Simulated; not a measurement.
A set of 12 reactions (redistribution), with CCSD(T)/CBS values in kJ/mol:

```tsv
reaction	ΔE
`[CH3][GeH]([F])[Br]` + `N#[C][Sn]([F])([F])[F]` → `[CH3][Ge]([F])([F])[Br]` + `N#[C][SnH]([F])[F]`	-38.9
`N[SiH](O)C=S` + `Cl[CH2][GeH3]` → `N[SiH](O)Cl` + `S=C[CH2][GeH3]`	-172.3
`[F][GeH]([SH])[Cl]` + `C#[C][Zr]([OH])([OH])[OH]` → `[OH][GeH]([F])[SH]` + `C#[C][Zr]([OH])([OH])[Cl]`	-6.6
`OBB[SiH3]` + `BOC(C)F` → `BOC(F)B[SiH3]` + `CBO`	-21.5
`N[SiH2]O[Si](N)(Cl)Cl` + `S[SiH](Cl)Cl` → `N[SiH2]O[SiH](N)Cl` + `S[Si](Cl)(Cl)Cl`	13.7
`BCBO` + `[SiH3]CBS` → `BCBS` + `OBC[SiH3]`	-0.8
`F[SiH](F)Br` + `[SiH3][O][InH2]` → `F[Si](F)(Br)[O][InH2]` + SiH₄	-51.7
`BCC[SiH2]C` + `B[Se][SiH2]Cl` → `B[Se][SiH2]C` + `BCC[SiH2]Cl`	-14.5
`[F][Sn]([F])([F])[O][SiH3]` + `[CH3][Al]([F])[SH]` → `[F][Al]([SiH3])[SH]` + `C[O][Sn]([F])([F])[F]`	196.6
`CCB(S)O[SiH3]` + `[SiH3]O[SiH](Cl)O[SiH3]` → `[SiH3]OB(S)O[SiH3]` + `CC[SiH](Cl)O[SiH3]`	13.7
`B[SiH2]O[SiH2]F` + `C[CH]1[NH][AlH]1` → `B[SiH2][CH]1[NH][AlH]1` + `CO[SiH2]F`	159.6
`FC(F)(F)[TeH]` + `O[SiH2][CH2][GeH3]` → `O[SiH2]C[TeH]` + `F[C](F)(F)[GeH3]`	-7.8
```

Gas-phase electronic energies from the program, PBE0-D4/def2-TZVP geometries. CCSD(T)/CBS is the MP2 limit (def2-TZVPP, def2-QZVPP) plus CCSD(T) − MP2 in def2-TZVPP, frozen cores. This one scheme is used for every species. DFT in def2-TZVPP. B3LYP here is the variant with VWN-RPA as its local correlation; programs differ in this. def2 core potentials past Kr. For Br, Ge, In, Se, Sn, Te, Zr outer-core shells are correlated without core-valence functions, which leaves a few kJ/mol of doubt a bond. Scalar relativity is left out up to krypton. One conformer a species, not always the lowest.

(1) Give the mean, mean absolute and largest difference (level minus CCSD(T)/CBS, kJ/mol) for: PBE-D4, r2SCAN-D4, PBE0-D4, B3LYP-D4, ωB97X-V, ωB97M-V, PBE, r2SCAN, B3LYP, HF/def2-TZVPP, MP2/def2-TZVPP, HF/def2-QZVPP, MP2/def2-QZVPP, CCSD/CBS(def2). (Best estimate.)

The largest T1 diagnostic in the set is 0.017, for `C#[C][Zr]([OH])([OH])[OH]` (customary mark 0.02).

CCSD(T)/CBS is a level of theory with its own doubt, and the functionals carry their triple-zeta basis error, so these figures describe this set and don't rank the functionals.

Answers

(1) The calculation gave: 
```
         level  mean  mean absolute  largest
        PBE-D4  -4.8            6.7    -34.2
     r2SCAN-D4  -2.6            4.0    -11.3
       PBE0-D4  -3.7            5.4    -21.5
      B3LYP-D4  -2.1            3.1    -10.3
       ωB97X-V  -1.5            3.0    -10.6
       ωB97M-V  -1.1            2.6     -7.6
           PBE  -4.0            6.9    -34.8
        r2SCAN  -2.5            3.9    -11.3
         B3LYP  -0.9            3.3    -11.4
 HF/def2-TZVPP   1.2            5.2     12.5
MP2/def2-TZVPP  -0.9            3.5     11.1
 HF/def2-QZVPP   2.0            5.4     14.0
MP2/def2-QZVPP   0.2            3.6     14.5
CCSD/CBS(def2)   0.7            1.1      3.6
```

Wall times of runs on species here (5 to 16 atoms): PBE-D4/def2-TZVPP single point (48 runs), 0.6 to 10 s each on 2 to 8 threads, plus one NVIDIA H100 GPU for 6 of the runs; B3LYP-D4/def2-TZVPP single point (48 runs), 0.65 to 23 s each on 2 to 8 threads, plus one NVIDIA H100 GPU for 6 of the runs; wB97X-V/def2-TZVPP single point (48 runs), 1.9 to 36 s each on 2 to 8 threads, plus one NVIDIA H100 GPU for 6 of the runs; CCSD(T)/def2-QZVPP single point (2 runs), 12 to 19 s each on 2 threads, plus one NVIDIA H100 GPU for one of the runs; PBE0-D4/def2-TZVP relaxation (48 runs), 2 s to 5.3 min each on 2 to 8 threads, plus one NVIDIA H100 GPU for 8 of the runs; PBE0-D4/def2-TZVP vibrational analysis (34 runs), 9 s to 8.7 min each on 2 to 8 threads, plus one NVIDIA H100 GPU for 2 of the runs. They ran on various AMD EPYC, Arm Neoverse and Intel Xeon processors (where recorded). Some hosts and some GPUs were shared, and the program was a development build.
